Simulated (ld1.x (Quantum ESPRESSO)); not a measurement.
**radon (Rn): from the effect back to the setting (TM semilocal)**

Base potential:

ld1.x (Quantum ESPRESSO) 7.5 input, shortened:

```
&input
   title='Rn', zed=86., rel=1, dft='PBE', iswitch=3,
   config='[Xe] 4f14 5d10 6s2 6p5'
 /
 &inputp
   pseudotype=1, tm=.true., lloc=1,
   nlcc=.false.
 /
3
6S  1  0   2.00   0.00  1.25  1.25  0.0
5D  3  2  10.00   0.00  1.35  1.35  0.0
5P  2  1   6.00   0.00  1.20  1.20  0.0
 &test
   configts(1)='5p6 5d10 6s2 6p5'
 /
```

Occupied shells without a wave of their own: 6p. They enter only through the test configuration that unscreens the potential.

Cutoffs, loose and tight: the cutoffs (Ry, on a coarse ladder) from which the occupation-weighted sum of valence levels, in a spherical-Bessel basis at the reference potential, stays within 10 and 1 mRy of its value at 400 Ry. They do not see the model core or the augmentation charge, which bear on the density cutoff. Test errors are all-electron minus pseudo excitation energies from the reference, over the configurations 5p6 5d10 6s2 6p6; 5p6 5d10 6s2 6p4; 5p6 5d10 6s2 6p3; 5p6 5d10 6s2 6p2; 5p6 5d10 6s2 6p5.5; 5p5 5d10 6s2 6p6; 5p6 5d9 6s2 6p6; variants that change the core or the reference have their own tests. The largest error is taken over the tests solved by every variant that gives reliable tests at all, those not shown here included: 5p6 5d10 6s2 6p2; 5p6 5d10 6s2 6p3; 5p6 5d10 6s2 6p4; 5p6 5d10 6s2 6p5.5; 5p6 5d10 6s2 6p6; 5p6 5d9 6s2 6p6.

Only the scale of all radii (base = 1) is moved (4 further runs of the sweep failed or gave no value and are left out):

```csv
scale of all radii (base = 1),"cutoff, loose","cutoff, tight",bound ghosts,largest test error (meV),median size of the test errors
1.05,140 Ry,230 Ry,none,-4441,1262.9 meV
1.09,120 Ry,200 Ry,none,-5982,1625.2 meV
1.15,100 Ry,160 Ry,none,-7786,2043.8 meV
1.23,80 Ry,120 Ry,none,-10699,2775.0 meV
1.39,70 Ry,110 Ry,none,-14174,3621.4 meV
```

One more run gave cutoff, loose: 80 Ry; cutoff, tight: 110 Ry; bound ghosts: none; largest test error (meV): -12581; median size of the test errors: 3231.7 meV. Which value of the scale of all radii (base = 1) was used?

1.31. The median size of the test errors moves one way along this sweep, from 1262.9 meV at 1.05 to 3621.4 meV at 1.39, which places the run between 1.23 and 1.39.

Time and hardware: 7 timed runs behind this took 1.9 to 4.5 s of wall time each (median 2 s), on one thread (processor not recorded).
